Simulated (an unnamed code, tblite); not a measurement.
Cost and result up the ladder for `Cc1cc(-c2sc(-c3sc(N(C)C)cc3C)cc2C)sc1C#N` (41 atoms). Total charge 0; singlet. Geometry: r2SCAN-D4/def2-SVP.

```xyz
41

C     5.9097   -2.2782    2.2330
C     4.9743   -2.3046    1.0655
C     3.7191   -1.6589    1.0258
C     3.0175   -1.8193   -0.1704
C     1.7308   -1.2774   -0.5058
S     0.9202   -0.2657    0.6737
C    -0.4594   -0.0144   -0.3682
C    -1.5810    0.7941    0.0081
S    -2.8559    1.0440   -1.1831
C    -3.7792    2.0329   -0.0789
N    -4.9933    2.5418   -0.4490
C    -5.6189    3.4958    0.4425
C    -5.3771    2.5270   -1.8438
C    -3.1124    2.1726    1.1341
C    -1.8802    1.4711    1.1921
C    -1.0054    1.4813    2.4089
C    -0.2651   -0.6962   -1.5689
C     0.9531   -1.4046   -1.6634
C     1.3404   -2.1979   -2.8739
S     3.9451   -2.7976   -1.2827
C     5.2429   -2.9748   -0.1292
C     6.3911   -3.7234   -0.4505
N     7.3489   -4.3430   -0.7105
H     6.2258   -1.2465    2.4576
H     5.4190   -2.6725    3.1374
H     6.8099   -2.8780    2.0397
H     3.3208   -1.0795    1.8623
H    -5.0533    4.4464    0.5150
H    -5.7050    3.0708    1.4555
H    -6.6323    3.7149    0.0809
H    -6.4386    2.7945   -1.9312
H    -4.7812    3.2280   -2.4620
H    -5.2514    1.5138   -2.2598
H    -3.4925    2.7659    1.9661
H    -0.0232    1.9390    2.2016
H    -1.4796    2.0518    3.2202
H    -0.8101    0.4613    2.7800
H    -1.0042   -0.6848   -2.3737
H     2.2661   -1.8144   -3.3349
H     0.5452   -2.1571   -3.6316
H     1.5197   -3.2581   -2.6283
```

The unnamed code on 2 threads of AMD EPYC 7R13 on a shared host and a share (18 GiB) of an NVIDIA H100 80GB HBM3; xTB runs through tblite. Times are rough, summed over both states, and most runs start from the orbitals of an earlier one. ωB97X-V/def2-TZVP serves as the yardstick here, not as an exact answer. The other state is a doublet.

The xTB rows come from tblite. Single mean-field runs in def2-TZVP are fitted with def2-universal-jkfit.

Raw xTB energies of ions are shifted by several eV.

| level | functions | wall time | vertical IE (eV) | difference from ωB97X-V/def2-TZVP (eV) |
| --- | --- | --- | --- | --- |
| GFN2-xTB | 125 | – | 11.13 | 4.74 |
| GFN1-xTB | 143 | – | 11.79 | 5.40 |
| PBE-D4/def2-TZVP (with forces) | 839 | 26 s | 6.08 | -0.30 |
| ωB97X-V/def2-TZVP | 839 | 35 s | 6.39 | 0.00 |
